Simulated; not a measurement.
Correlation energies from several functionals, in hartree. Species: Te+ [Kr] 4d10 5s2 5p3; F2+ [He] 2s2 2p3; Ba [Xe] 6s2. Method: non-relativistic Kohn-Sham, r2SCAN, spin-polarised, spherical densities, point nucleus; meta-GGA in the generalised Kohn-Sham scheme; computed with a radial shooting solver on a logarithmic mesh with Libxc functionals. Every spin shell is full or empty, so the densities are truly spherical. Functionals are evaluated on that one density, not self-consistently.

functional      Te+       F2+       Ba
PW92        -4.8962  -0.48664  -5.3547
VWN5        -4.9180  -0.48946  -5.3772
PZ          -4.8929  -0.47847  -5.3558
Wigner      -2.6611  -0.27778  -2.9688
Chachiyo    -4.8312  -0.47062  -5.2865
PBEsol      -3.0949  -0.23497  -3.4022
P86         -3.1025  -0.21465  -3.4227
PW91        -2.9570  -0.21830  -3.2496
AM05        -4.5664  -0.43501  -4.9942
OP (B88)    -2.5022  -0.22075  -2.7445
revTPSS     -2.7693  -0.20733  -3.0502
SCAN        -2.7286  -0.19571  -3.0121
r2SCAN      -2.7453  -0.19706  -3.0306
B95         -3.3358  -0.22214  -3.6869
Tao-Mo      -2.6430  -0.16811  -2.9106

Time and hardware: 3 timed runs behind this took 0.06 to 0.2 s of wall time each, on one thread (processor not recorded).
